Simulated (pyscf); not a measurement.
A first-order saddle from PySCF, ωB97X-D3(BJ)/def2-SVP:

```xyz
11

Mg     0.7558     0.3691    -0.3505
O      1.1229    -0.9644     1.0867
C      0.1508    -0.4094     2.0324
C     -1.0242    -0.2945     1.0525
O      1.1664     1.5841    -1.5775
H     -0.0117    -1.1228     2.8555
H      0.5115     0.5414     2.4674
H      0.0332    -1.1505     0.5154
H     -1.8984    -0.9202     1.2744
H     -1.3943     0.7341     0.8675
H      1.7132     2.0979    -2.1654
```
Charge 0, spin multiplicity 1.

Surface: singlet, charge 0. Lowest wavenumbers (cm⁻¹): 1724i, 107, 138, 164, 184.

### Question
Which two sides does it connect, and which bonds change?

### Answer
`[CH3][CH2][O][Mg][OH]` <-> `[OH][CH2][CH2][Mg][OH]`, a concerted two-bond exchange read from left to right: Mg–O, C–H broken and C–Mg, H–O formed. At ωB97M-D3(BJ)/def2-TZVP it lies +61.6 kcal/mol from the left side and +43.9 kcal/mol from the right (each side is one molecule, at its lowest minimum found). What is counted as broken (Mg–O) persists as a longer contact within the product molecule. At the saddle there is also a short H–Mg contact that neither side keeps. HO–CH₂–CH₂–Mg–OH is closed by a dative Mg–O contact. One saddle was located; it need not be the lowest between these sides.
